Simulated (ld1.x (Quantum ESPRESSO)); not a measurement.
**Varying the TM potential for plutonium (Pu)**

Base potential:

Pu, norm-conserving Troullier–Martins (Kleinman–Bylander form), made with ld1.x (Quantum ESPRESSO) 7.5 (PBE, scalar-relativistic). Core [Xe] 4f14 5d10, reference 5f6 6s2 6p6 6d0 7s2 7p0. Waves: 6s (bound): rc 2.20 bohr; 6p (bound): rc 2.20 bohr; 6d (bound, empty): rc 2.90 bohr; 5f (bound): rc 1.15 bohr. Local part: all-electron potential smoothed inside 2.70 bohr (lloc = -2). Core correction: Bessel-smoothed model core inside 0.65 bohr.

Occupied shells without a wave of their own: 7s. They enter only through the test configuration that unscreens the potential, and ld1.x also counts them in the model core charge.

All-electron outer shells of the reference configuration (PBE, scalar-relativistic, ld1.x):

| shell | level (eV) | outermost node (bohr) | outermost maximum (bohr) |
| --- | --- | --- | --- |
| 5p | -223.00 | 0.39 | 0.67 |
| 5d | -105.97 | 0.41 | 0.76 |
| 6s | -49.01 | 0.75 | 1.29 |
| 6p | -22.38 | 0.85 | 1.56 |
| 7s | -3.85 | 1.69 | 3.47 |
| 5f | -1.97 | 0.42 | 0.99 |
| 6d | -1.32 | 1.03 | 2.48 |
| 7p | -0.96 | 2.19 | 5.18 |

Cutoffs, loose and tight: the cutoffs (Ry, on a coarse ladder) from which the occupation-weighted sum of valence levels, in a spherical-Bessel basis at the reference potential, stays within 10 and 1 mRy of its value at 400 Ry. They do not see the model core or the augmentation charge, which bear on the density cutoff. Test errors are all-electron minus pseudo excitation energies from the reference, over the configurations 5f6 6s2 6p6 6d0 7s1 7p0; 5f6 6s2 6p6 6d0 7s0 7p0; 5f5 6s2 6p6 6d0 7s0 7p0; 5f6 6s2 6p6 6d0 7s1.5 7p0; 5f6 6s1 6p6 6d0 7s2 7p0; 5f5 6s2 6p6 6d1 7s1 7p0; 5f7 6s2 6p6 6d0 7s0 7p0. A dash means not determined; rows that change the core or the reference have their own tests. The largest error is taken over the tests solved by every variant that gives reliable tests at all: 5f5 6s2 6p6 6d1 7s1 7p0; 5f6 6s2 6p6 6d0 7s0 7p0; 5f6 6s2 6p6 6d0 7s1 7p0; 5f6 6s2 6p6 6d0 7s1.5 7p0; 5f7 6s2 6p6 6d0 7s0 7p0.

With those shells counted twice in exchange and correlation these files are broken, and their errors move erratically; no question is asked of them.

| change | outcome | cutoff, loose | cutoff, tight | bound ghosts | largest test error (meV) |
| --- | --- | --- | --- | --- | --- |
| base | generated, misses its reference levels by 0.18 eV | 160 Ry | 180 Ry | none | -1145 |
| wave 6p (bound): rc 2.20 bohr becomes 6p (bound): rc 1.40 bohr | generated, misses its reference levels by 0.18 eV | 160 Ry | 230 Ry | none | -1145 |
| wave 6p (bound): rc 2.20 bohr becomes 6p (bound): rc 1.66 bohr | generated, misses its reference levels by 0.18 eV | 160 Ry | 180 Ry | none | -1145 |
| wave 6p (bound): rc 2.20 bohr becomes 6p (bound): rc 1.80 bohr | generated, misses its reference levels by 0.18 eV | 160 Ry | 180 Ry | none | -1145 |
| wave 6p (bound): rc 2.20 bohr becomes 6p (bound): rc 2.00 bohr | generated, misses its reference levels by 0.18 eV | 160 Ry | 180 Ry | none | -1145 |
| wave 6p (bound): rc 2.20 bohr becomes 6p (bound): rc 2.26 bohr | generated, misses its reference levels by 0.18 eV | 160 Ry | 180 Ry | none | -1145 |
| wave 6p (bound): rc 2.20 bohr becomes 6p (bound): rc 2.44 bohr | generated, misses its reference levels by 0.18 eV | 160 Ry | 180 Ry | none | -1145 |
| wave 6p (bound): rc 2.20 bohr becomes 6p (bound): rc 2.72 bohr | generated, misses its reference levels by 0.18 eV | 160 Ry | 180 Ry | none | -1145 |
| wave 6p (bound): rc 2.20 bohr becomes 6p (bound): rc 2.88 bohr | generated, misses its reference levels by 0.18 eV | 160 Ry | 180 Ry | none | -1145 |
| wave 6p (bound): rc 2.20 bohr becomes 6p (bound): rc 3.12 bohr | generated, misses its reference levels by 0.18 eV | 160 Ry | 180 Ry | none | -1144 |
| wave 6p (bound): rc 2.20 bohr becomes 6p (bound): rc 3.32 bohr | generated, misses its reference levels by 0.18 eV | 160 Ry | 180 Ry | none | -1144 |

Reading the sweep of the p radius (base included, trends over the rows without a ghost): The loose cutoff stays near 160 Ry. The median size of the test errors (rows with all tests solved) stays near 437.3 meV.

Time and hardware: 11 timed runs behind this took 2.4 to 3.5 s of wall time each (median 2.4 s), on one thread (processor not recorded).
